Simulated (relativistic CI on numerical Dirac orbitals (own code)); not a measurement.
One change at a time: Fr XXVII

Base calculation: Dirac-Coulomb-Breit CI, orbitals from a KLI potential per configuration, a model potential for QED, unscaled Slater integrals.

Configurations in the expansion (outside the closed core [Kr] 4d10): 4f14 5s, 4f14 5p, 4f13 5s2, 4f14 5d, 4f12 5s 5p2, 4f13 5s 5p, 4f14 5f, 4f12 5s2 5p, 4f13 5p2, 4f14 5g, 4f12 5s 5d2, 4f12 5s2 5d, 4f13 5p 5d, 4f13 5s 5d, 4f14 6s, 4f12 5s 5p 5d. Levels of other configurations are missing.

Variants: (1) QED terms removed. Shifts of the energy above 4f14 5s 2S_1/2, in cm⁻¹, for the lowest level and the first level of each name with at least 55 % of one term (blank where a level changes its place among those of its configuration and J or its character, or is not in the variant):

| Level | Base | Δ(1) |
| --- | --- | --- |
| 4f14 5s 2S_1/2 | 0 | 0 |
| 4f14 5p 2P°_1/2 | 469056 | +4583 |
| 4f13 5s2 2F°_7/2 | 732485 | -5731 |
| 4f13 5s2 2F°_5/2 | 794943 | -5959 |
| 4f14 5p 2P°_3/2 | 865961 | +4356 |
| 4f13 5s 5p 4G_5/2 | 1206921 | -1330 |
| 4f13 5s 5p 4G_11/2 | 1539074 | -1336 |
| 4f13 5s 5p 2D_3/2 | 1549424 | -1339 |
| 4f13 5s 5p 4F_9/2 | 1560560 | -1338 |
| 4f13 5s 5p 4D_1/2 | 1591968 | -1562 |
| 4f14 5d 2D_3/2 | 1599354 | +4894 |
| 4f13 5s 5p 2G_9/2 | 1610706 | -1549 |
| 4f14 5d 2D_5/2 | 1675420 | +4895 |
| 4f12 5s2 5p 4G°_11/2 | 1938084 | -6925 |

At this charge transitions that keep the count of f electrons are usually good to a few per cent. Levels that differ in their count of f electrons can be misplaced by several ten thousand cm⁻¹, since the correlation energy of f electrons is missing or only estimated; rates across such gaps can be off by orders of magnitude.

Ionisation energy from one configuration of each of the two ions, the ground ones as tabulated or assumed: base 823.57 eV; QED terms removed 824.211 eV. The NIST ASD value (theoretical) is 850 ± 40 eV.

LS names give the leading component of a level, which can be under half, so a name can repeat, a term be missing and a line seem to break the LS rules.

Run times: of two timed runs behind this, the shorter took 1.8 s of wall time and the longer 2 s, on one thread (processor not recorded).
